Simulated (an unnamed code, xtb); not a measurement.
PBE-D3(BJ) against CCSD(T) for [SiH5]−, multiplicity 1. Each level is taken at its own relaxed geometries (xtb for GFN2-xTB; the unnamed code for the rest; where no basis is named, def2-TZVPD; correlated levels with the program's default frozen cores; DFT functionals carry a dispersion term only where D3 is named).

The structure compared is the lowest at CCSD(T) among those that both levels reach and that pass the checks made (modes over 15 cm⁻¹, clear bonding, no singlet with degenerate open orbitals and, where defined, T1 under 0.022 for singlets or 0.03 for open shells and <S²> within 0.1 of the pure value). Its geometry at PBE-D3(BJ):

```xyz
6

Si    -0.0003     0.0000     0.0004
H      0.9215     0.0000    -1.2381
H      0.9248     1.1536     0.6899
H     -1.2194     0.9468     0.0525
H     -0.9261    -1.1537    -0.6878
H      0.2996    -0.9467     1.1831
```
Charge -1, spin multiplicity 1.

| quantity | GFN2-xTB | HF | PBE-D3(BJ) | PBE0-D3(BJ) | MP2 | CCSD(T) |
|---|---|---|---|---|---|---|
| C4v saddle (square pyramidal; mode on H atoms) above the D3h minimum (kcal/mol) | 2.0 | 3.3 | 1.9 | 2.2 | 2.6 | ? |
| shortest Si–H bond (Å) | 1.491 | 1.518 | 1.544 | 1.532 | 1.523 | ? |
| longest Si–H bond (Å) | 1.642 | 1.623 | 1.632 | 1.622 | 1.612 | ? |
| highest mode (cm⁻¹) | 1896 | 2076 | 1891 | 1964 | 2036 | ? |
| harmonic zero-point energy (kcal/mol) | 19.69 | 22.81 | 20.78 | 21.55 | 22.42 | ? |

**Question.** Estimate the withheld CCSD(T) values from the levels shown.

**Answer.** 
- C4v saddle (square pyramidal; mode on H atoms) above the D3h minimum (kcal/mol), CCSD(T): 2.4
- shortest Si–H bond (Å), CCSD(T): 1.529
- longest Si–H bond (Å), CCSD(T): 1.618
- highest mode (cm⁻¹), CCSD(T): 1987
- harmonic zero-point energy (kcal/mol), CCSD(T): 21.94

PBE-D3(BJ) − CCSD(T): C4v saddle (square pyramidal; mode on H atoms) above the D3h minimum (kcal/mol) -0.5; shortest Si–H bond (Å) +0.015; longest Si–H bond (Å) +0.014; highest mode (cm⁻¹) -96; harmonic zero-point energy (kcal/mol) -1.16.

Energy differences are electronic, without zero-point terms. The ab initio and DFT runs are restricted. Only some starts were tried; other isomers or loose complexes may lie lower. Modes are matched by rank, not by symmetry. 

CCSD(T) is a level with limits of its own, so these are differences from it and not errors. Differences are taken before rounding.
Bonds are judged by distance (1.2 times the sum of covalent radii, 1.32 for bridging hydrogen, 1.5 where pieces are held stiffly; atoms across a flat four-ring of two O, N, S or halogen bridges, and doubly bridged s-block atoms, are not joined).
